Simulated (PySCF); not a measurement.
# tetrahydrothiophene: adiabatic energies of losing or gaining an electron at several levels

Structure: `C1CCSC1` (C4H8S).

All levels share the PBE0-D3(BJ)/def2-SVP structures and the PBE0-D3(BJ)/def2-SVP thermal terms; only the single-point energies (PySCF) change. Values are adiabatic energies of losing or gaining an electron (0 K, eV).

Measured (NIST Chemistry WebBook): adiabatic ionisation energy 8.38 eV.

```tsv
level	ionisation energy to the radical cation
CAM-B3LYP-D3(BJ)/def2-SVPD (grid 2, guess 1e, max cycle 100, fallback True)	8.31
ωB97X-D3(BJ)/ma-def2-TZVP	8.34
```

The spread: 0.02 eV, from 8.31 to 8.34.

Differences come from unrounded values, so a last digit can differ from that of the printed terms.

---

**How the method moves the adiabatic energies of losing or gaining an electron of imidazole**

Structure: `c1c[nH]cn1` (C3H4N2).

All levels share the PBE0-D3(BJ)/ma-def2-SVP structures and the PBE0-D3(BJ)/ma-def2-SVP thermal terms; only the single-point energies (PySCF) change. Values are adiabatic energies of losing or gaining an electron (0 K, eV).

Measured (NIST Chemistry WebBook): adiabatic ionisation energy 8.81 eV.

| level | ionisation energy to the radical cation |
| --- | --- |
| OPBE/6-311++G(2d,2p) | 8.63 |
| ωB97X-D3(BJ)/ma-def2-TZVP | 8.70 |

The spread: 0.07 eV, from 8.63 to 8.70.

---

# Level of theory and adiabatic energies of losing or gaining an electron: arsine

Structure: `[AsH3]` (AsH3).

All levels share the PBE0-D3(BJ)/def2-SVP structures and the PBE0-D3(BJ)/def2-SVP thermal terms; only the single-point energies (PySCF) change. Values are adiabatic energies of losing or gaining an electron (0 K, eV).

Measured (NIST Chemistry WebBook): adiabatic ionisation energy 10.03 eV.

```csv
level,ionisation energy to the radical cation
BLYP-D3(BJ)/ma-def2-TZVP,9.68
ωB97X-D3(BJ)/ma-def2-TZVP,9.74
```

The spread: 0.07 eV, from 9.68 to 9.74.

Note: spin-orbit coupling is left out of the energies, which matters for open shells on the heavier atoms; atoms from Ga to Kr are treated without relativity.

Differences come from unrounded values, so a last digit can differ from that of the printed terms.

Time and hardware: 6 timed runs behind this (inputs of 4 to 13 atoms) took 7.3 s to 15 min of wall time each (median 1.8 min), on one thread of various Arm Neoverse and Intel Xeon processors. The hosts were shared with other jobs.
